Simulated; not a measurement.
Species: the antimony ion Sb3+. Configuration: [Kr] 4d10 5d2 (not the ground configuration). Calculated with a radial shooting solver on a logarithmic mesh with Libxc functionals: Dirac Kohn-Sham, PBE, spin-unpolarised, spherical densities, finite nucleus; open shells are shared between the two j in proportion to 2j + 1; Fermi nuclear charge, rms radius 4.6802 fm.

X-ray form factor f0, the Fourier transform of the density (f0(0) = 48):

| sin(theta)/lambda (1/angstrom) | f0 (electrons) |
|---|---|
| 0.05 | 47.261 |
| 0.1 | 45.399 |
| 0.15 | 43.069 |
| 0.2 | 40.652 |
| 0.25 | 38.213 |
| 0.3 | 35.748 |
| 0.4 | 30.951 |
| 0.5 | 26.816 |
| 0.6 | 23.599 |
| 0.8 | 19.391 |
| 1 | 16.694 |
| 1.25 | 13.888 |
| 1.5 | 11.339 |
| 2 | 7.650 |

Cost: the run behind this took 0.14 s of wall time on one thread of Arm Neoverse V2. The host was shared with other jobs.
